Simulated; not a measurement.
Bk, 97 electrons, occupied as [Rn] 5f9 7s2.

All-electron calculation, scalar-relativistic Kohn-Sham, LDA (Slater exchange, Perdew-Wang correlation), spin-polarised, spherical densities, finite nucleus; open shells are filled with parallel spins first (spin-orbit coupling, left out, can overturn this in heavy ions); Fermi nuclear charge, rms radius 5.82 fm (estimated from 0.836 A^(1/3) + 0.57 fm). Program: a radial shooting solver on a logarithmic mesh with Libxc functionals.

Energy parts (eV):
part                       energy
total                  -871654.79
kinetic                1047880.56
electron-nucleus      -2228057.58
Hartree                 322253.06
exchange-correlation    -13730.83

Orbitals (lengths in bohr, moments of r in powers of bohr; r(max) is where P^2 peaks; r(90%) holds 90 % of the orbital's charge):
orbital  occ.  eigenvalue (eV)      <r^2>  r(90%)   <1/r>    r(max)
1s down     1        -131962.4  0.0002250  0.0235   135.1  0.007367
1s up       1        -131962.4  0.0002250  0.0235   135.1  0.007367
2s up       1        -25189.82   0.003336  0.0828   31.90   0.04447
2s down     1        -25189.79   0.003336  0.0828   31.90   0.04447
2p up       3        -20535.97   0.003070  0.0819   25.85   0.03858
2p down     3        -20535.94   0.003070  0.0819   25.85   0.03858
3s up       1        -6466.768    0.02139   0.201   11.70    0.1263
3s down     1        -6466.186    0.02138   0.201   11.70    0.1263
3p up       3        -5190.624    0.02342   0.213   10.02    0.1304
3p down     3        -5190.018    0.02342   0.213   10.02    0.1304
3d up       5        -4168.122    0.01959   0.200   9.235    0.1068
3d down     5        -4167.630    0.01959   0.200   9.236    0.1068
4s up       1        -1696.185    0.09757   0.420   5.127    0.2804
4s down     1        -1695.755    0.09757   0.420   5.127    0.2804
4p up       3        -1279.994     0.1155   0.460   4.446    0.3023
4p down     3        -1279.594     0.1155   0.460   4.446    0.3023
4d up       5        -891.2845     0.1252   0.487   4.014    0.3048
4d down     5        -890.8442     0.1251   0.487   4.015    0.3048
4f up       7        -490.4950     0.1204   0.495   3.677    0.2616
4f down     7        -489.8820     0.1203   0.495   3.677    0.2617
5s up       1        -385.5545     0.4042   0.848   2.357    0.5742
5s down     1        -383.6812     0.4030   0.846   2.362    0.5736
5p up       3        -253.2306     0.5190   0.966   2.015    0.6409
5p down     3        -250.9048     0.5172   0.965   2.019    0.6401
5d up       5        -122.4860     0.7087    1.15   1.684    0.7181
5d down     5        -119.7936     0.7067    1.15   1.689    0.7166
6s up       1         -55.5544      1.964    1.89   1.000     1.209
6s down     1         -53.0929      1.993    1.90  0.9921     1.212
6p up       3         -24.7027      3.179    2.44  0.7720     1.466
6p down     3         -22.9171      3.289    2.49  0.7585     1.478
5f up       7          -4.7934      1.912    2.00   1.102    0.8984
7s up       1          -4.2449      17.23    5.76  0.3208     3.262
7s down     1          -3.9904      18.21    5.93  0.3114     3.349
5f down     2          -2.2664      2.194    2.15   1.074    0.8985

The highest occupied level is 5f down at -2.266 eV. The spin density at the nucleus is 0.36 e/bohr^3 (1s 0.05, 2s -3.35, 3s -14.52, 4s 10.50, 5s -56.08, 6s 47.41, 7s 16.34). The density falls to 0.001 e/bohr^3 at r = 5.09 bohr. Spin moment in Bohr magnetons: 5. The electron density at the nucleus is 1.05e+07 e/bohr^3 (large components only).

The run behind this took 0.31 s on one thread (processor not recorded).
